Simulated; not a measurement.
All-electron atom: Gd4+ in [Xe] 4f6. Calculated with a radial shooting solver on a logarithmic mesh with Libxc functionals: Dirac Kohn-Sham, PBE, spin-unpolarised, spherical densities, finite nucleus; open shells fill j = l - 1/2 first; Fermi nuclear charge, rms radius 5.1569 fm.

X-ray form factor f0, the Fourier transform of the density (f0(0) = 60):

sin(theta)/lambda (1/angstrom)  f0 (electrons)
0.05                                    59.418
0.1                                     57.761
0.15                                    55.267
0.2                                     52.251
0.25                                    49.023
0.3                                     45.828
0.4                                     40.071
0.5                                     35.356
0.6                                     31.478
0.8                                     25.389
1                                       21.039
1.25                                    17.535
1.5                                     15.244
2                                       11.635

The calculation behind this needed 0.1 s of wall time on one thread (processor not recorded).
